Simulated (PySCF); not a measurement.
# How methods differ on the ionisation energy of Ac(64+)

Ac(64+) [Ar] 3d7 (4F) → Ac(65+) [Ar] 3d6 (5D), as a difference of total energies. Computed with PySCF 2.14 in an even-tempered Gaussian basis (17 s from 18 bohr⁻², ratio 2.5; 13 p from 24 bohr⁻², ratio 2.5; 7 d from 24 bohr⁻², ratio 2.5; 4 f from 94 bohr⁻², ratio 2.7; 3 g from 140 bohr⁻², ratio 2.7), with scalar relativity by spin-free X2C-1e. Correlated levels: outer shells: [Ne] frozen; virtual orbitals above 40 to 60 times the deepest correlated orbital energy dropped. The calculations carry no spin-orbit coupling.

```tsv
method	ionisation energy (eV)
UHF	7324.4
LDA	7322.4
PBE	7324.3
PBE0	7324.9
r2SCAN	7327.0
M06-L	7326.4
TPSSh	7324.5
MP2 (outer shells)	7325.6
SCS-MP2 (outer shells)	7325.8
```

Spin-orbit coupling is strong in these open shells (close to jj coupling). The scalar numbers leave it out and a first-order estimate fails, so it can dominate the gap to the real levels.

Breit and QED terms and the two-electron picture change are absent.

For comparison: 7265 ± 24 eV (theoretical estimate listed by NIST; NIST Atomic Spectra Database, ionization energies).
